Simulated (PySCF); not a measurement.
**Zero-point energy and free energy from harmonic frequencies**

System: Li₂, charge +1, doublet, at the geometry optimised at the base level (a state made from the parent by changing its charge; the spin is typed, not shown lowest). Level: PBE/STO-3G, frequencies (PySCF). Sums are taken with unrounded values, so a last digit can differ.

Electronic energy -14.545160 Eh; harmonic frequencies (cm⁻¹, unscaled): 276. At 298.15 K and 1 atm the ideal-gas enthalpy is -14.540775 Eh and the entropy 49.28 cal/(mol K).

### Question
Work out the zero-point energy, the thermal part of the enthalpy and the Gibbs energy.

### Answer
The frequencies add up to 276 cm⁻¹; half of that over 219474.6 cm⁻¹/Eh is 0.00063 Eh = 0.40 kcal/mol (the program: 0.40). H - E - ZPE = 2.36 kcal/mol comes from translation, rotation, pV and thermally filled vibrations (RT = 0.592 kcal/mol). TS = 298.15 × 49.28/1000 = 14.69 kcal/mol = 0.02341 Eh, so G = H - TS = -14.56419 Eh.
